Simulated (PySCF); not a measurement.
An unknown is described by computed data only.

Formula: C2H9ClSSi3.

| Property | Result |
| --- | --- |
| Triplet | lowest triplet excitation (Tamm–Dancoff): 4.38 eV [TDA CAM-B3LYP/def2-SVPD] |
| 1H NMR | chemical shifts (computed TMS as zero) by class: 6.08 (1 H), 5.39 (1 H), 5.20 (1 H), 3.95 (3 H), 3.56 (1 H), 3.41 (1 H), 2.24 (1 H) ppm [GIAO PBE0/pcSseg-1] |
| 13C NMR | chemical shifts (computed TMS as zero) by class: 34.7 (1 C), 9.3 (1 C) ppm [GIAO PBE0/pcSseg-1] |
| NMR, other nuclei | isotropic shieldings of nuclei other than C and H, by class: 358 (1 Si), 388 (1 Si), 417 (1 Si), 669 (1 S), 1062 (1 Cl) ppm [GIAO PBE0/pcSseg-1] |
| Rotational structure | rotational constants A, B, C: 1.336, 0.611, 0.445 GHz [GFN2-xTB] |
| UV, strongest line | among the 8 lowest singlet transitions: S5 at 6.17 eV (201 nm, f = 0.055) [TDDFT CAM-B3LYP/def2-SVPD] |

The electronic properties come from PySCF, for the isolated species, density fitting. Levels stand in brackets. One conformer (not necessarily the lowest) at the GFN2-xTB geometry, without solvent, vibrations or thermal averaging. Each NMR value is the plain mean over a class of atoms that symmetry, rotation or inversion makes alike.

Problem. Give a SMILES that accounts for the data.

Solution. Numbering: `[SiH3:1][C@@H:2]1[CH2:3][S:4][Si@H:5]1[SiH2:6][Cl:7]`. Its formula, C2H9ClSSi3, gives 1 degree of unsaturation: 1 ring and 0 π bonds in the structure found. 2 carbons fall into 2 classes; from least to most shielded: ring sp3 carbon bound to sulfur [C3] (34.7 ppm), ring sp3 carbon bound to silicon [C2] (9.3 ppm). Hydrogen classes from least to most shielded: 1 H on an SiH silicon, Si5 (6.08 ppm), 1 H on a chlorine-bound silicon, Si6 (5.39 ppm), 1 H on a chlorine-bound silicon, Si6 (5.20 ppm), 3 H on an SiH3 silicon, Si1 (3.95 ppm), 1 H on an sp3 carbon bound to sulfur, C3 (3.56 ppm), 1 H on an sp3 carbon bound to sulfur, C3 (3.41 ppm), 1 H on an sp3 carbon bound to silicon, C2 (2.24 ppm). The other shieldings belong to: 358 ppm, SiH silicon [Si5]; 388 ppm, chlorine-bound silicon [Si6]; 417 ppm, SiH3 silicon [Si1]; 669 ppm, sulfur bonded to C and Si [S4]; 1062 ppm, silicon-bound chlorine [Cl7]. The optimised geometry has point group C1 and is an asymmetric top. Structure: `Cl[SiH2][Si@@H]1SC[C@H]1[SiH3]`. Computed isomers that give other values at the same levels: `C=C[Si@@H](Cl)[SiH2]S[SiH3]` (13C chemical shifts (computed TMS as zero) by class: 146.2 (1 C), 144.0 (1 C) ppm); `Cl[SiH2][Si@@H]1C[SiH2]CS1` (13C chemical shifts (computed TMS as zero) by class: 18.3 (1 C), -7.9 (1 C) ppm); `CS[Si@@H]1C[SiH2][Si@H]1Cl` (13C chemical shifts (computed TMS as zero) by class: 14.3 (1 C), -4.5 (1 C) ppm). The assignments are read from this structure; whether some other isomer fits the data as well wasn't checked. The mirror image fits equally.

Shape of the structure used: `[SiH3:1][C@@H:2]1[CH2:3][S:4][Si@H:5]1[SiH2:6][Cl:7]`: S4–Si5–Si6–Cl7 -179°.

Wall time of the runs with 16 atoms in the input: PBE0/pcSseg-1 NMR shielding (4 runs), 31 to 65 s each; TDDFT CAM-B3LYP/def2-SVPD, 1.9 min. They ran on one thread of Arm Neoverse N1 or Arm Neoverse V2. Each time covers all that its run computed. The hosts were shared, so the times are rough.
